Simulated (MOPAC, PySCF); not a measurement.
twistane `C1CC2CC3CCC2CC13`, neutral singlet in the gas phase. 

Z-matrix (Å, degrees):
```
C
H 1 1.1012
C 1 1.5416 2 111.11
H 3 1.1019 1 110.13 2 -47.18
H 3 1.1019 4 106.56 1 -119.74
C 1 1.5440 2 111.73 3 -117.97
H 6 1.1009 1 110.33 2 81.74
H 6 1.1009 7 106.41 1 122.50
C 6 1.5440 7 112.66 8 121.02
H 9 1.1012 6 111.73 7 -37.02
C 9 1.5416 10 111.11 6 117.97
H 11 1.1019 9 110.13 10 -47.18
H 11 1.1019 12 106.56 9 -119.74
C 11 1.5540 12 110.85 13 -120.90
H 14 1.1019 11 110.85 12 94.61
H 14 1.1019 15 106.56 11 120.90
C 14 1.5416 15 110.13 16 119.74
H 17 1.1012 14 111.11 15 -47.18
C 17 1.5440 18 111.73 14 -117.97
H 19 1.1009 17 110.33 18 81.74
H 19 1.1009 20 106.41 17 122.50
C 19 1.5440 20 112.66 21 121.02
H 22 1.1012 19 111.73 20 -37.02
C 22 1.5416 23 111.11 19 117.97
H 24 1.1019 22 110.13 23 -47.18
H 24 1.1019 25 106.56 22 -119.74
```
Charge 0, spin multiplicity 1.

All levels are single points at this geometry (B3LYP-D3(BJ)/def2-SVP); Pople sets use spherical d functions. Orbital energies aren't observables, and empty levels follow the basis.

```tsv
level	HOMO (eV)	LUMO (eV)	gap (eV)	dipole (D)	vertical IE, Delta-SCF (eV)
PBE-D3(BJ)/def2-SVP in PySCF	-6.26	0.59	6.85	0.00	8.78
ωB97X-D3(BJ)/def2-SVP in PySCF	-9.98	3.42	13.40	0.00	9.71
B3LYP/6-311+G** in PySCF	-7.36	-0.07	7.29	0.00	–
PBE/6-31G* in PySCF	-6.03	1.37	7.40	0.00	8.58
AM1 in MOPAC	-10.39	3.54	13.93	0.00	–
PM6 in MOPAC	-10.11	3.80	13.91	0.00	–
```
